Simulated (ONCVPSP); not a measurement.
# Pseudopotential generation for technetium: ONCV, PBE, fully relativistic.

* Element: technetium
* Generator: ONCVPSP 4.0.1
* Type: optimised norm-conserving Vanderbilt (ONCV)
* Functional: PBE
* Relativity: fully relativistic
* Frozen core: [Kr]
* Valence charge: 7
* Reference configuration: 4d6 5s1
* Partial waves: 5s: rc 2.85 bohr, ncon 4, nbas 8, qcut 2.4 1/bohr, 2 projectors, debl 3.1 Ha; p scattering state at 0.15 Ha: rc 2.15 bohr, ncon 4, nbas 8, qcut 3.4 1/bohr, 1 projector; 4d: rc 2.05 bohr, ncon 4, nbas 9, qcut 6.7 1/bohr, local
* Local potential: the d channel
* Core correction: Teter function, fcfact 5.75, rcfact 1

Open shells are filled in proportion to 2j + 1.

**Question.** Does this generation succeed?

**Answer.** No. ONCVPSP 4.0.1 stopped with "optimize: ERROR ps0norm > uunorm, code will stop": the continuity conditions at rc already need more norm inside rc than the all-electron wave has, so norm conservation cannot be met. It happened in the p channel.

Cost: the ONCVPSP run behind this lasted 0.92 s of wall time on one thread (processor not recorded).
